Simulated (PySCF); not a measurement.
Vertical ionisation of several complexes

Computed with PySCF 2.14.0, PBE, def2-SVP on the ligands and scalar-relativistic core potentials on the metal (def2; Stuttgart 1997 for actinides; CRENBL for Ra), no spin-orbit coupling, vacuum. One electron is taken off at the relaxed geometry; the lower of the one or two spin states computed is given. Charges are Mulliken's.

The compounds:

| compound | state | point group | M–first ligand (Å) |
| --- | --- | --- | --- |
| [Pb(CH3)3]− | singlet | C3v | 2.403 |
| [BiCl4]− | singlet | C4v | 2.610 |
| [WO(CH3)5]− | singlet | nearly Cs | 1.729 |
| [ThON]− | singlet | Cs | 1.975 |
| [Tl(OCH3)2]− | singlet | C2 | 2.295 |
| [Pb(OH)5]− | singlet | C1 | 2.186 |

Question: Order them by vertical ionisation energy, lowest first.
A. [ThON]−
B. [WO(CH3)5]−
C. [Tl(OCH3)2]−
D. [Pb(OH)5]−
E. [BiCl4]−
F. [Pb(CH3)3]−

Answer: A (1.22 eV), F (2.02 eV), C (2.60 eV), B (3.36 eV), D (4.15 eV), E (4.52 eV).

Question: What are the other results?

Answer: 
| compound | ionisation energy (eV) | −ε(HOMO) (eV) | state after | change of charge on M (e) | spin on M after (e) |
| --- | --- | --- | --- | --- | --- |
| [Pb(CH3)3]− | 2.02 | -0.58 | doublet | 0.39 | 0.51 |
| [BiCl4]− | 4.52 | 1.87 | doublet | 0.14 | -0.05 |
| [WO(CH3)5]− | 3.36 | 0.93 | doublet | -0.13 | -0.03 |
| [ThON]− | 1.22 | -1.37 | doublet | 0.89 | 0.22 |
| [Tl(OCH3)2]− | 2.60 | -0.11 | doublet | 0.30 | -0.04 |
| [Pb(OH)5]− | 4.15 | 1.28 | doublet | 0.12 | -0.05 |

One start shape was tried for each compound. Distances are means of the shortest metal–ligand contacts. Small gap, closed shell not tested for a spin-broken solution: [ThON]−. Open shells may have lower solutions than those found. Not shown here to be minima: [WO(CH3)5]−. Unstable modes were found for [BiCl4]−, [Tl(OCH3)2]−. Where the spin on M lies well between 0 and 1 the hole is shared, which such functionals overdo.

Timing: 19 timed runs behind this (inputs of 3 to 22 atoms) took 2.7 s to 8.6 min of wall time each (median 19 s), on 2 to 4 threads of various AMD EPYC and Arm Neoverse processors. The hosts were shared with other jobs, which can slow a run.
